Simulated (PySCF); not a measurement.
Steps of a relaxation of [Bi(CH3)3]2+

[Bi(CH3)3]2+ (singlet; a saddle point, relaxed within its symmetry). PySCF 2.14.0, RKS B3LYP, Bi def2-SVP with ECP60, C def2-SVP, H def2-SVP; non-relativistic Hamiltonian with scalar-relativistic core potentials where named; density fitting; no spin-orbit coupling. Origin of the start: template. Columns: position (Å) and force (eV/Å). Energies are counted from the last step; some of the 10 steps are shown. Forces carry noise of the integration grid, about 0.01 to 0.03 eV/Å.

Run from Python with OMP_NUM_THREADS=2. Where DIIS fails, smearing, a level shift and second-order steps follow.
It took 39 s on 2 threads of Arm Neoverse V2, with other jobs on the host, from the converged density of the start.

```xyz
13
step 0  E = 0.954 eV
Bi    0.0000    0.0000    0.1440     0.00    0.00   -2.91
C     2.1602    0.0000   -0.6426     1.09    0.00    1.20
H     2.1500    0.0000   -1.7326    -0.95    0.00   -0.77
H     2.6774    0.8900   -0.2841    -0.03    0.40    0.27
H     2.6774   -0.8900   -0.2841    -0.03   -0.40    0.27
C    -1.0801    1.8708   -0.6426    -0.55    0.95    1.20
H    -1.0750    1.8619   -1.7326     0.48   -0.82   -0.77
H    -2.1095    1.8737   -0.2841    -0.33   -0.22    0.27
H    -0.5679    2.7637   -0.2841     0.36    0.17    0.27
C    -1.0801   -1.8708   -0.6426    -0.55   -0.95    1.20
H    -1.0750   -1.8619   -1.7326     0.48    0.82   -0.77
H    -0.5680   -2.7637   -0.2841     0.36   -0.17    0.27
H    -2.1095   -1.8737   -0.2841    -0.33    0.22    0.27
```

```xyz
13
step 3  E = 0.103 eV
Bi    0.0000    0.0000   -0.2970     0.00    0.00   -0.10
C     2.2782    0.0000   -0.6340    -0.13    0.00    0.17
H     2.2429    0.0000   -1.7390     0.16    0.00   -0.09
H     2.6947    0.9297   -0.2118    -0.10   -0.06   -0.02
H     2.6947   -0.9297   -0.2118    -0.10    0.06   -0.02
C    -1.1391    1.9729   -0.6339     0.06   -0.12    0.17
H    -1.1214    1.9424   -1.7390    -0.08    0.14   -0.09
H    -2.1524    1.8688   -0.2117     0.10   -0.05   -0.02
H    -0.5422    2.7985   -0.2118    -0.01   -0.12   -0.02
C    -1.1391   -1.9729   -0.6339     0.06    0.12    0.17
H    -1.1214   -1.9424   -1.7390    -0.08   -0.14   -0.09
H    -0.5422   -2.7985   -0.2117    -0.01    0.11   -0.02
H    -2.1525   -1.8688   -0.2117     0.10    0.05   -0.02
```

```xyz
13
step 6  E = 0.004 eV
Bi    0.0000    0.0000   -0.5613     0.00    0.00   -0.05
C     2.2797    0.0000   -0.6478     0.00    0.00   -0.16
H     2.4826    0.0000   -1.7407    -0.02    0.00    0.15
H     2.6110    0.9295   -0.1600    -0.01   -0.02    0.01
H     2.6110   -0.9295   -0.1600    -0.01    0.02    0.01
C    -1.1399    1.9743   -0.6478     0.00    0.00   -0.16
H    -1.2413    2.1500   -1.7407     0.01   -0.02    0.15
H    -2.1105    1.7965   -0.1599     0.02    0.00    0.01
H    -0.5006    2.7260   -0.1599    -0.01   -0.01    0.01
C    -1.1399   -1.9743   -0.6478     0.00    0.00   -0.16
H    -1.2413   -2.1500   -1.7407     0.01    0.02    0.15
H    -0.5006   -2.7260   -0.1599    -0.01    0.01    0.01
H    -2.1105   -1.7965   -0.1599     0.02    0.00    0.01
```

Question: Where does the relaxation end?

Answer: It converges at step 9 in C3v:
```xyz
13
step 9  E = 0
Bi    0.0000    0.0000   -0.6246
C     2.2774    0.0000   -0.6541
H     2.5253    0.0000   -1.7327
H     2.5885    0.9279   -0.1502
H     2.5885   -0.9279   -0.1502
C    -1.1387    1.9723   -0.6541
H    -1.2626    2.1869   -1.7327
H    -2.0978    1.7778   -0.1502
H    -0.4907    2.7056   -0.1502
C    -1.1387   -1.9723   -0.6541
H    -1.2626   -2.1869   -1.7326
H    -0.4907   -2.7056   -0.1502
H    -2.0978   -1.7778   -0.1502
```

Question: How did the contacts change?

Answer: 
```tsv
contact	start (Å)	end (Å)
Bi1–C2 (CH3)	2.299	2.278
Bi1–C6 (CH3)	2.299	2.278
Bi1–C10 (CH3)	2.299	2.278
```
